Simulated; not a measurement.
Species: Cd4+. Configuration: [Kr] 4d7 4f1 (not the ground configuration). Method: Dirac Kohn-Sham, XLYP, spin-unpolarised, spherical densities, point nucleus; open shells fill j = l - 1/2 first; computed with a radial shooting solver on a logarithmic mesh with Libxc functionals.

X-ray form factor f0, the Fourier transform of the density (f0(0) = 44):

sin(theta)/lambda (1/angstrom)  f0 (electrons)
0.05                                    43.489
0.1                                     42.104
0.15                                    40.151
0.2                                     37.889
0.25                                    35.487
0.3                                     33.073
0.4                                     28.599
0.5                                     24.949
0.6                                     22.168
0.8                                     18.391
1                                       15.649
1.25                                    12.644
1.5                                     10.095
2                                        6.883

Run time: the run behind this took 0.16 s of wall time on one thread (processor not recorded).
